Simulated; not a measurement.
Valence configurations of neutral thorium (all share [Rn]). Calculated with a radial shooting solver on a logarithmic mesh with Libxc functionals: scalar-relativistic Kohn-Sham, PBE, spin-polarised, spherical densities, finite nucleus; open shells are filled with parallel spins first (spin-orbit coupling, left out, can overturn this in heavy ions); Fermi nuclear charge, rms radius 5.7848 fm. Energies are relative to 6d2 7s2; eigenvalues in eV for spin up.

6d2 7s2: E (eV) 0.000; moment (Bohr magnetons) 2; e(6d) -3.458; e(7s) -4.699
6d2 7s1 7p1: E (eV) 2.252; moment (Bohr magnetons) 4; e(6d) -4.567; e(7p) -2.130; e(7s) -5.697
6d1 7s2 7p1: E (eV) 2.405; moment (Bohr magnetons) 2; e(6d) -5.017; e(7p) -2.286; e(7s) -5.911
5f0.5 6d1.5 7s2: E (eV) -0.044; moment (Bohr magnetons) 2; e(5f) -2.673; e(6d) -3.038; e(7s) -4.493
5f1 6d2 7s1: E (eV) 1.067; moment (Bohr magnetons) 4; e(5f) -0.743; e(6d) -2.371; e(7s) -4.182
5f1 6d1 7s1 7p1: E (eV) 2.481; moment (Bohr magnetons) 4; e(5f) -2.709; e(6d) -3.734; e(7p) -2.041; e(7s) -5.283
5f1 6d1 7s2: E (eV) 0.304; moment (Bohr magnetons) 2; e(5f) -1.533; e(6d) -2.637; e(7s) -4.278
6d2 7s1.5 7p0.5: E (eV) 1.196; moment (Bohr magnetons) 3; e(6d) -4.048; e(7p) -1.812; e(7s) -5.238
6d3 7s1: E (eV) 0.162; moment (Bohr magnetons) 4; e(6d) -3.018; e(7s) -4.491

NIST lists [Rn] 6d2 7s2 as the ground configuration; this level of theory puts 5f0.5 6d1.5 7s2 lower, by 0.044 eV. The energies are those of spherical high-spin densities, not of single terms. No valid solution was reached for [Rn] 5f2 6d2.

Run times: 10 timed runs behind this (1 unconverged or failed) lasted 0.19 to 1.2 s of wall time each (median 0.21 s), on one thread (processor not recorded).
